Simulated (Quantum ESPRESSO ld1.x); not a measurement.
All-electron atom: Am74+ in [Ar] 3d3.

All-electron calculation, scalar-relativistic Kohn-Sham, LDA (Slater exchange, VWN5 correlation), spin-polarised, spherical densities, point nucleus; open shells are filled with parallel spins first. Program: ld1.x of Quantum ESPRESSO 7.5.

Energy parts (Ry):
| part | energy |
|---|---|
| total | -48035.374 |
| kinetic | 59529.803 |
| electron-nucleus | -112061.596 |
| Hartree | 5010.210 |
| exchange-correlation | -513.791 |

Orbitals (lengths in bohr, moments of r in powers of bohr; <r^-3> diverges for s and p1/2; r(90%) holds 90 % of the orbital's charge):
| orbital | occ. | eigenvalue (Ry) | <r^4> | <r^2> | r(90%) | <r^-3> |
|---|---|---|---|---|---|---|
| 1s up | 1 | -9677.95 | 1.641e-07 | 0.0002382 | 0.0241 | - |
| 1s down | 1 | -9677.91 | 1.640e-07 | 0.0002382 | 0.0241 | - |
| 2s up | 1 | -2185.69 | 0.00002153 | 0.003507 | 0.0848 | - |
| 2s down | 1 | -2184.17 | 0.00002149 | 0.003503 | 0.0848 | - |
| 2p up | 3 | -1873.01 | 0.00002006 | 0.003180 | 0.0833 | 55200 |
| 2p down | 3 | -1871.67 | 0.00002001 | 0.003175 | 0.0832 | 55280 |
| 3s up | 1 | -838.841 | 0.0006381 | 0.02075 | 0.197 | - |
| 3s down | 1 | -836.933 | 0.0006405 | 0.02079 | 0.197 | - |
| 3p up | 3 | -750.109 | 0.0007323 | 0.02190 | 0.204 | 15330 |
| 3p down | 3 | -748.271 | 0.0007356 | 0.02195 | 0.205 | 15280 |
| 3d up | 3 | -688.070 | 0.0005125 | 0.01755 | 0.188 | 1692 |
| 3d down | 0 | -685.799 | 0.0005160 | 0.01760 | 0.188 | 1688 |

The highest occupied level is 3d up at -9361.7 eV. Spin moment in Bohr magnetons: 3. The density falls to 0.001 e/bohr^3 at r = 0.46 bohr. Summed over all electrons, <r^2> = 0.2523 bohr^2, which gives a Langevin (diamagnetic) susceptibility term of -0.2 x 10^-6 cm^3/mol. For comparison, the ionisation energy in NIST's Atomic Spectra Database is 9560 eV (theoretical). In exact Kohn-Sham theory the highest level is minus the ionisation energy; the functional's error, spin-orbit coupling or QED terms that a run lacks, the filling of open shells and the uncertainty of a tabulated value can all part the two.

Beside tabulated values, note that scalar-relativistic runs lack spin-orbit coupling.

Time and hardware: the calculation behind this took 0.76 s (wall time) on one thread (processor not recorded).
